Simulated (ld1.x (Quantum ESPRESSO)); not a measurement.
# V (Z = 23) TM semilocal: all-electron and pseudo phase curves

ld1.x (Quantum ESPRESSO) 7.5 input, shortened:

```
&input
   title='V', zed=23., rel=1, dft='PBE', iswitch=3,
   config='[Ar] 3d3 4s1 4p1'
 /
 &inputp
   pseudotype=1, tm=.true., lloc=1,
   nlcc=.true., new_core_ps=.true., rcore=0.65
 /
3
3S  1  0   2.00   0.00  1.10  1.10  0.0
3D  3  2   3.00   0.00  1.15  1.15  0.0
3P  2  1   6.00   0.00  1.35  1.35  0.0
 &test
   configts(1)='3s2 3p6 3d3 4s1 4p1'
 /
```

Occupied shells without a wave of their own: 4p, 4s. They enter only through the test configuration that unscreens the potential, and ld1.x also counts them in the model core charge.

The phase is arctan(r·u′/u) with u = r·R(r), unwrapped; energies in Ry, scanned from -7 to 5 Ry. A pole is an energy at which the radial function vanishes at the test radius. The pseudo phase is shifted by a multiple of π to meet the all-electron one at the reference energy, and phase errors are pseudo minus all-electron; the curves can meet again beyond the range given. Levels narrower than the energy grid can be missing from the lists of poles.

| channel | radius (bohr) | reference energy (Ry) | poles, all-electron | poles, pseudo | unbroken range about the reference energy with phases within 0.05 rad | phase error 1 Ry above the reference energy (rad) |
| --- | --- | --- | --- | --- | --- | --- |
| s | 1.50 | -5.27 | -3.98 | -3.99 | below 2.2 | -0.001 |
| p | 1.50 | -3.34 | -1.77 | -1.78 | below 4.2 | -0.001 |
| d | 1.50 | -0.48 | 1.47 | 1.49 | the whole range | +0.002 |

ld1.x takes every shell without a wave as core, so the model core holds the 4p, 4s electrons as well and exchange and correlation see them twice. This cancels in the reference configuration, but the file is broken for other ones, and its errors say nothing about a proper core correction.

Phases in the d channel:

```json
{"E (Ry)": "-7.00", "all-electron": "1.306", "pseudo": "1.306"}
{"E (Ry)": "-6.48", "all-electron": "1.293", "pseudo": "1.294"}
{"E (Ry)": "-5.96", "all-electron": "1.279", "pseudo": "1.280"}
{"E (Ry)": "-5.44", "all-electron": "1.262", "pseudo": "1.263"}
{"E (Ry)": "-4.92", "all-electron": "1.241", "pseudo": "1.242"}
{"E (Ry)": "-4.40", "all-electron": "1.216", "pseudo": "1.217"}
{"E (Ry)": "-3.88", "all-electron": "1.183", "pseudo": "1.184"}
{"E (Ry)": "-3.36", "all-electron": "1.139", "pseudo": "1.141"}
{"E (Ry)": "-2.84", "all-electron": "1.077", "pseudo": "1.078"}
{"E (Ry)": "-2.32", "all-electron": "0.979", "pseudo": "0.981"}
{"E (Ry)": "-1.80", "all-electron": "0.808", "pseudo": "0.810"}
{"E (Ry)": "-1.28", "all-electron": "0.454", "pseudo": "0.456"}
{"E (Ry)": "-0.76", "all-electron": "-0.260", "pseudo": "-0.259"}
{"E (Ry)": "-0.24", "all-electron": "-0.947", "pseudo": "-0.947"}
{"E (Ry)": "0.28", "all-electron": "-1.282", "pseudo": "-1.280"}
{"E (Ry)": "0.80", "all-electron": "-1.449", "pseudo": "-1.446"}
{"E (Ry)": "1.32", "all-electron": "-1.549", "pseudo": "-1.545"}
{"E (Ry)": "1.84", "all-electron": "-1.619", "pseudo": "-1.614"}
{"E (Ry)": "2.36", "all-electron": "-1.674", "pseudo": "-1.667"}
{"E (Ry)": "2.88", "all-electron": "-1.721", "pseudo": "-1.713"}
{"E (Ry)": "3.40", "all-electron": "-1.766", "pseudo": "-1.755"}
{"E (Ry)": "3.92", "all-electron": "-1.812", "pseudo": "-1.797"}
{"E (Ry)": "4.44", "all-electron": "-1.863", "pseudo": "-1.841"}
{"E (Ry)": "4.96", "all-electron": "-1.922", "pseudo": "-1.891"}
```

Cost: the calculation behind this took 1.1 s of wall time on one thread (processor not recorded).
